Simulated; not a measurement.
Consider the substitution at a C–In bond: `C[CH2][InH][CH](C)C` + `C[NH][InH2]` → `CC[N](C)[InH2]` + `C[CH](C)[InH2]`.

Isolated molecules relaxed with PBE0-D4/def2-TZVP; ΔE leaves out vibrations. CCSD(T)/CBS adds triple-zeta CCSD(T) − MP2 to the extrapolated MP2 energy (def2 sets, frozen cores). Functionals use def2-TZVPP. B3LYP here is the variant with VWN-RPA as its local correlation; programs differ in this. def2 core potentials past Kr. For In outer-core shells are correlated without core-valence functions, which leaves a few kJ/mol of doubt a bond. Each species was taken in one conformer, which may not be the lowest.

`C[CH2][InH][CH](C)C`:

Z-matrix (Å, degrees):
```
C
C 1 1.523
H 1 1.096 2 111.8
H 1 1.093 2 111.9 3 -120.0
H 1 1.093 2 112.0 3 120.2
In 2 2.173 1 117.0 3 179.8
H 2 1.096 1 110.7 3 -58.6
H 2 1.095 1 110.9 3 57.8
C 6 2.188 2 124.6 1 5.3
H 6 1.745 2 118.2 1 -174.9
C 9 1.522 6 113.9 2 13.1
C 9 1.524 6 111.0 2 139.8
H 9 1.098 6 103.7 2 -104.5
H 11 1.092 9 112.5 6 -57.6
H 11 1.095 9 111.8 6 63.0
H 11 1.098 9 111.0 6 -178.0
H 12 1.098 9 111.1 6 175.0
H 12 1.095 9 111.7 6 -66.2
H 12 1.093 9 112.4 6 54.5
```

`C[NH][InH2]`:

Z-matrix (Å, degrees):
```
C
N 1 1.443
H 1 1.098 2 112.6
H 1 1.093 2 110.1 3 119.2
H 1 1.098 2 112.6 3 -121.6
In 2 2.011 1 128.0 3 -119.2
H 2 1.008 1 112.6 3 60.8
H 6 1.711 2 115.1 1 180.0
H 6 1.713 2 113.8 1 -0.0
```

`CC[N](C)[InH2]`:

Z-matrix (Å, degrees):
```
C
C 1 1.511
H 1 1.092 2 110.3
H 1 1.094 2 111.4 3 -119.7
H 1 1.094 2 111.4 3 119.7
N 2 1.440 1 114.3 3 -180.0
H 2 1.104 1 108.9 3 57.2
H 2 1.104 1 108.9 3 -57.1
In 6 2.024 2 128.1 1 -0.1
C 6 1.441 2 111.6 1 179.9
H 9 1.707 6 120.6 2 0.0
H 9 1.717 6 109.9 2 180.0
H 10 1.101 6 111.7 2 59.8
H 10 1.101 6 111.7 2 -59.8
H 10 1.092 6 111.1 2 -180.0
```

`C[CH](C)[InH2]`:

Cartesian coordinates in Å:
```
C -0.945 -1.015 -0.534
C 0.292 -0.145 -0.352
C 1.035 -0.511 0.927
In -0.247 1.968 -0.333
H -0.679 -2.081 -0.522
H -1.670 -0.861 0.272
H -1.460 -0.824 -1.480
H 0.961 -0.296 -1.205
H 0.423 -0.331 1.817
H 1.967 0.050 1.048
H 1.299 -1.577 0.934
H 0.419 3.130 -1.432
H -1.395 2.494 0.860
```

(1) Is it downhill or uphill in electronic energy at CCSD(T)/CBS, and by how much? (Estimate.)

(2) What do these levels give: LDA (SPW92), revPBE-D4, r2SCAN-D4, r2SCANh-D4, PBE-QIDH, BLYP, B3LYP, HF/def2-SVP, MP2/def2-TZVPP, SCS-MP2/def2-TZVPP, MP2/def2-QZVPP, CCSD/CBS(def2)? (An estimate is asked.)

Largest T1 diagnostic among the species: 0.016.

Results:

(1) The program gave: Uphill: ΔE = +30.0 kJ/mol.

(2) The calculation gave: LDA (SPW92) 10.2, revPBE-D4 21.1, r2SCAN-D4 25.0, r2SCANh-D4 25.0, PBE-QIDH 27.2, BLYP 34.8, B3LYP 32.0, HF/def2-SVP 16.0, MP2/def2-TZVPP 32.1, SCS-MP2/def2-TZVPP 31.0, MP2/def2-QZVPP 33.4, CCSD/CBS(def2) 30.8 kJ/mol.

The D4 term adds −5.7 kJ/mol with B3LYP and −2.7 kJ/mol with PBE0; it sums over pairs of atoms, weighted by their polarisabilities, and B3LYP, whose exchange is more repulsive, gets the larger term. From BLYP to BHLYP (50 % exact exchange), in def2-TZVPP and without D4, ΔE moves by −6.4 kJ/mol.

Wall-clock times of runs on species here (9 to 19 atoms): revPBE-D4/def2-TZVPP single point (4 runs), 1.9 to 4.9 s each on 2 to 8 threads, plus one NVIDIA H100 GPU for one of the runs; PBE0-D4/def2-TZVPP single point (4 runs), 2.9 to 7 s each on 2 to 8 threads, plus one NVIDIA H100 GPU for one of the runs; r2SCAN-D4/def2-TZVPP single point (4 runs), 4 to 11 s each on 2 to 8 threads, plus one NVIDIA H100 GPU for one of the runs; CCSD(T)/def2-QZVPP single point, 13 s on one NVIDIA H100 GPU, with 2 threads; PBE0-D4/def2-TZVP relaxation (4 runs), 18 to 79 s each on 2 to 8 threads, plus one NVIDIA H100 GPU for one of the runs; PBE0-D4/def2-TZVP vibrational analysis (3 runs), 2.2 to 10 min each on 2 to 8 threads. They ran on AMD EPYC 7R13 or Arm Neoverse V2 (where recorded). Some hosts and some GPUs were shared, so the times are rough. The program was a development build.
